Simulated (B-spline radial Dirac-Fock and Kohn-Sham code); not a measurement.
X-ray scattering factor of Mo⁴⁺

System: Mo⁴⁺, configuration [Kr] 5s2 (an excited configuration).

Model: configuration-average Dirac-Fock orbitals. Program: an atomic code on a B-spline grid. f₀ is the Fourier transform of the spherical electron density, S the Waller-Hartree incoherent function, and s = sin θ/λ. The electron scattering factor follows from the Mott-Bethe formula f_e = 0.023934 Å⁻¹·(Z − f₀)/s².

```
s (Å⁻¹)      f₀       S  f_e (Å)
      0  38.000   0.000        –
   0.05  37.473   0.725   43.336
    0.1  36.061   2.376   14.215
   0.15  34.144   4.127    8.357
    0.2  32.089   5.700    5.930
   0.25  30.103   7.167    4.556
    0.3  28.249   8.573    3.657
   0.35  26.523   9.912    3.024
    0.4  24.915  11.192    2.556
   0.45  23.425  12.421    2.195
    0.5  22.059  13.588    1.909
    0.6  19.682  15.662    1.484
    0.7  17.691  17.385    1.187
    0.8  15.949  18.870    0.974
    0.9  14.367  20.219    0.817
      1  12.912  21.472    0.696
    1.1  11.590  22.639    0.602
    1.2  10.415  23.721    0.525
    1.4   8.541  25.642    0.409
    1.6   7.250  27.259    0.325
    1.8   6.394  28.605    0.263
      2   5.812  29.722    0.217
    2.5   4.835  31.809    0.142
      3   3.999  33.263    0.101
    3.5   3.227  34.309    0.076
      4   2.588  35.057    0.059
      5   1.768  35.985    0.039
      6   1.374  36.522    0.027
```

f₀ starts at the number of electrons, 38, and has fallen to half at s ≈ 0.63 Å⁻¹. The sum of ⟨r²⟩ over the electrons is 29.42 bohr². For an ion f_e diverges as s goes to zero, because of the net charge.

Values without a named source are computed, but for edge energies of neutral atoms, which are taken from tables.
